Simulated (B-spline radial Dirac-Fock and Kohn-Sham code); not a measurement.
# Am⁵⁶⁺: scattering cross sections and density moments

System: Am⁵⁶⁺ in the configuration [Kr] 4d3.

The computed values come from a B-spline atomic structure program: relativistic Hartree-Fock (Dirac-Fock) wave functions, averaged over the configuration.

| Property | Result |
| --- | --- |
| Sum of ⟨r⟩ | 6.061 bohr |
| Sum of ⟨r²⟩ | 1.465 bohr² |
| Sum of ⟨1/r⟩ | 720.36 per bohr |
| Langevin diamagnetic susceptibility | -1.16 × 10⁻⁶ cm³/mol |
| Lamb shielding (α²/3)Σ⟨1/r⟩ | 12790 ppm |

Coherent scattering is the Thomson cross section weighted by f₀², without anomalous dispersion; incoherent scattering is Klein-Nishina weighted by S. The Lamb formula is the non-relativistic shielding expression. Electron correlation is left out. A dash stands where the photon energy is too low for the approximation behind that column; near and below the binding energies the other columns are rough too.

```
hν (keV)  coherent (b)  incoherent (b)  incoherent per electron (b)
       1          1010               –                            –
       2          1005               –                            –
  8.0478         905.8               –                            –
      10         856.9               –                            –
     100         80.91           12.77                        0.327
     200         25.73           13.06                        0.335
     500         4.994           10.55                        0.270
    1000         1.343           8.008                        0.205
```

Incoherent scattering overtakes coherent scattering between 200 and 500 keV.
